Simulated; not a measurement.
Species: Zn2+. Configuration: [Ne] 3s2 3p4 3d10 4d2 (not the ground configuration). Calculated with a radial shooting solver on a logarithmic mesh with Libxc functionals: scalar-relativistic Kohn-Sham, PBE, spin-unpolarised, spherical densities, finite nucleus; Fermi nuclear charge, rms radius 3.9283 fm.

X-ray form factor f0, the Fourier transform of the density (f0(0) = 28):

| sin(theta)/lambda (1/angstrom) | f0 (electrons) |
|---|---|
| 0.05 | 27.378 |
| 0.1 | 25.956 |
| 0.15 | 24.421 |
| 0.2 | 22.998 |
| 0.25 | 21.606 |
| 0.3 | 20.171 |
| 0.4 | 17.245 |
| 0.5 | 14.554 |
| 0.6 | 12.314 |
| 0.8 | 9.228 |
| 1 | 7.495 |
| 1.25 | 6.269 |
| 1.5 | 5.417 |
| 2 | 3.980 |

The calculation behind this took 0.1 s (wall time) on one thread (processor not recorded).
